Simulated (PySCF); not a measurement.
2-(4-methylthiophen-2-yl)pyridine (C₁₀H₉NS), SMILES Cc1csc(-c2ccccn2)c1. Heavy atoms are numbered as in [CH3:1][c:2]1[cH:3][s:4][c:5](-[c:6]2[cH:7][cH:8][cH:9][cH:10][n:11]2)[cH:12]1. Hydrogens are named by the atom that carries them.

The structure is a stationary point at PBE0-D3(BJ)/def2-SVP. The values are those of a single conformer.

Level of theory: r2SCAN/def2-SVP (PySCF).

ESP charges are fitted to the potential on shells at 1.4 to 2.0 van der Waals radii. Atomic charges (e), one atom of each kind:

```
atom      ESP fit  meta-Löwdin    IAO  Mulliken
--------  -------  -----------  -----  --------
C1 (CH3)    -0.61          ___  -0.41      0.04
C2           0.23         0.00  -0.01     -0.10
C3 (CH)     -0.22        -0.26  -0.33     -0.12
S4           0.05          ___   0.37      0.14
C5          -0.44        -0.12  -0.16     -0.10
C6           0.99         0.12   0.13      0.08
C7 (CH)     -0.71          ___  -0.17     -0.06
C8 (CH)      0.23        -0.07  -0.11      0.05
C9 (CH)     -0.50        -0.14  -0.18     -0.06
C10 (CH)     0.34         0.02   0.00      0.07
N11         -0.63          ___  -0.29     -0.18
C12 (CH)    -0.14        -0.15  -0.19     -0.02
H on C1      0.18          ___   0.15      0.05
H on C3      0.18          ___   0.16      0.05
H on C7      0.23         0.11   0.15      0.01
H on C8      0.10          ___   0.15      0.02
H on C9      0.19          ___   0.15      0.03
H on C10     0.06          ___   0.15      0.03
H on C12     0.15         0.11   0.14      0.00
```

Q: Complete the blanks. (An estimate is asked for; the answer gives what the named calculation found.)

A: 
- C1 (CH3), meta-Löwdin: -0.30
- S4, meta-Löwdin: 0.29
- C7 (CH), meta-Löwdin: -0.13
- N11, meta-Löwdin: -0.27
- H on C1, meta-Löwdin: 0.11
- H on C3, meta-Löwdin: 0.12
- H on C8, meta-Löwdin: 0.11
- H on C9, meta-Löwdin: 0.11
- H on C10, meta-Löwdin: 0.11

Q: Give the Mayer and Wiberg (Löwdin basis) orders of the bonds. (Estimate from the structure and the level; the computed values follow.)

A: 
```tsv
bond	Mayer	Wiberg
C1–C2	1.07	1.06
C2–C3	1.53	1.58
C3–S4	1.16	1.35
S4–C5	1.15	1.27
C5–C6	1.07	1.14
C6–C7	1.35	1.37
C7–C8	1.42	1.49
C8–C9	1.38	1.45
C9–C10	1.36	1.46
C6–N11	1.51	1.52
C10–N11	1.52	1.62
C2–C12	1.27	1.30
C5–C12	1.50	1.54
```
